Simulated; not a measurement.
Reactions of `[SiH3][SiH]1[CH2][AlH]1`.

Computed with an electronic-structure code on PBE0-D4/def2-TZVP structures; ΔE is electronic, products minus reactants. CBS: MP2 limit from def2 TZ/QZ plus the TZ coupled-cluster correction, frozen cores. This one scheme is used for every species, atoms too. Functionals use def2-TZVPP. No spin–orbit coupling; open shells (•) take unrestricted orbitals. Spin–orbit coupling would lower the free atoms: a little for Al, C, Si. One conformer a species, not always the lowest.

| reaction | r2SCAN-D4 (eV) |
| --- | --- |
| `[SiH3][SiH]1[CH2][AlH]1` → `[CH2]1[AlH][SiH2]1` + `[SiH2]` | 2.87 |
| `[SiH3][SiH]1[CH2][AlH]1` → Al• + C• + 7 H• + 2 Si• | 34.32 |
| `[SiH3][SiH]1[CH2][AlH]1` → `[AlH2][SiH]1C[SiH2]1` | -0.50 |
| `[SiH3][SiH]1[CH2][AlH]1` + `O[SiH2][SiH3]` → `[SiH3][SiH2][SiH]1[CH2][AlH]1` + `O[SiH3]` | -0.14 |
| `[SiH3][SiH]1[CH2][AlH]1` + `CC(=O)O[SiH2]F` → `O=C([SiH3])O[SiH2]F` + `C[SiH]1[CH2][AlH]1` | 0.31 |
| `[SiH3][SiH]1[CH2][AlH]1` + `CSC=O` → `O=CS[SiH3]` + `C[SiH]1[CH2][AlH]1` | -0.73 |
| `[SiH3][SiH]1[CH2][AlH]1` + `[NH2][AlH2]` → `[AlH2][NH][SiH3]` + `[CH2]1[AlH][SiH2]1` | -0.30 |
| `[SiH3][SiH]1[CH2][AlH]1` + H–F → `F[SiH3]` + `[CH2]1[AlH][SiH2]1` | -1.12 |
| `[SiH3][SiH]1[CH2][AlH]1` + `BO` → `BO[SiH3]` + `[CH2]1[AlH][SiH2]1` | -0.58 |
| `[SiH3][SiH]1[CH2][AlH]1` + `BC(B)C` → `C[SiH]1[CH2][AlH]1` + `BC(B)[SiH3]` | -0.65 |

Give the CCSD(T)/CBS values in the same order. (Best estimate.)

The program gave: 2.62, 34.16, -0.46, -0.17, 0.24, -0.79, -0.37, -1.13, -0.66, -0.65 eV.

Largest T1 diagnostic: 0.018, for Al•.

Wall-clock times of runs on species here (2 to 14 atoms): PBE0-D4/def2-TZVPP single point (20 runs), 0.15 to 9 s each; PBE0-D4/def2-TZVP vibrational analysis (18 runs), 0.9 s to 6.6 min each. They ran on 2 to 4 threads of various AMD EPYC, Arm Neoverse and Intel Xeon processors (where recorded). Some hosts were shared, so the times are rough. The program was a development build.
